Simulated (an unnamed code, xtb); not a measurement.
One start relaxed at several levels (xtb for GFN2-xTB, else the unnamed code in def2-TZVP; the unnamed code runs restricted): C2H5ClSi2 (intended: SMILES [SiH3][SiH2]C#CCl), force-field geometry of the drawing.

```xyz
10

Si     0.2603    -0.5344     1.6776
Si     0.1579     0.9774     0.0378
C     -0.2865     0.1465    -1.5133
C     -0.5816    -0.4068    -2.5423
Cl    -1.0048    -1.2009    -4.0171
H     -1.0498    -1.1861     1.8218
H      1.2770    -1.5437     1.3467
H      0.6202     0.1336     2.9371
H      1.4678     1.6282    -0.1119
H     -0.8609     1.9862     0.3636
```
Charge 0, spin multiplicity 1.

Bonds are judged by distance (1.2 times the sum of covalent radii, 1.32 for bridging hydrogen, 1.5 where pieces are held stiffly; atoms across a flat four-ring of two O, N, S or halogen bridges, and doubly bridged s-block atoms, are not joined).

```json
[
 {"level": "GFN2-xTB", "first stationary point": "minimum", "lowering from it (kcal/mol)": "0.0", "final structure": "same bonds", "point group": "Cs", "C–C bonds (Å)": "1.206", "C–Cl bonds (Å)": "1.639", "C–Si bonds (Å)": "1.851", "lowest mode (cm⁻¹)": "21", "rough cost (core-s, shared machine)": "-"},
 {"level": "PBE", "first stationary point": "minimum", "lowering from it (kcal/mol)": "0.0", "final structure": "same bonds", "point group": "Cs", "C–C bonds (Å)": "1.223", "C–Cl bonds (Å)": "1.631", "C–Si bonds (Å)": "1.823", "lowest mode (cm⁻¹)": "54", "rough cost (core-s, shared machine)": "200"},
 {"level": "PBE0", "first stationary point": "minimum", "lowering from it (kcal/mol)": "0.0", "final structure": "same bonds", "point group": "Cs", "C–C bonds (Å)": "(withheld)", "C–Cl bonds (Å)": "(withheld)", "C–Si bonds (Å)": "(withheld)", "lowest mode (cm⁻¹)": "56", "rough cost (core-s, shared machine)": "500"}
]
```

Task: Estimate the withheld PBE0 entries.

Result: 
- PBE0, C–C bonds (Å): 1.210
- PBE0, C–Cl bonds (Å): 1.623
- PBE0, C–Si bonds (Å): 1.820
